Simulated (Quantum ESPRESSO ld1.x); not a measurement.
All-electron atom: Po76+ in [He] 2s2 2p4. All-electron calculation, Dirac Kohn-Sham, BLYP, spin-unpolarised, spherical densities, point nucleus; open shells are shared between the two j in proportion to 2j + 1. Program: ld1.x of Quantum ESPRESSO 7.5.

Radial electron density D(r) = 4 pi r^2 rho(r):

r (bohr)  D(r) (e/bohr)
0.001046          14.83
0.001267          19.34
0.001523          24.76
0.001846          31.74
0.002219          39.84
0.002667          49.37
0.003231          60.75
0.003884          72.73
0.004706          85.68
0.005657          97.58
0.006855          108.0
0.008239          114.7
0.009904          116.6
0.012             112.9
0.01442           104.5
0.01748           93.02
0.02101           83.33
0.02546           78.83
0.0306            81.85
0.03678           89.96
0.04456           97.14
0.05357           95.11
0.06491           79.70
0.07802           55.69
0.09453           30.19
0.1136            12.79
0.1366            3.952
0.1655           0.7768
0.1989           0.1036

D(r) has 2 maxima, at r = 0.00967, 0.0475 bohr, and minima at 0.0259 bohr, inside which lie 2.26 electrons.

Cost: the calculation behind this took 1 s (wall time) on one thread (processor not recorded).
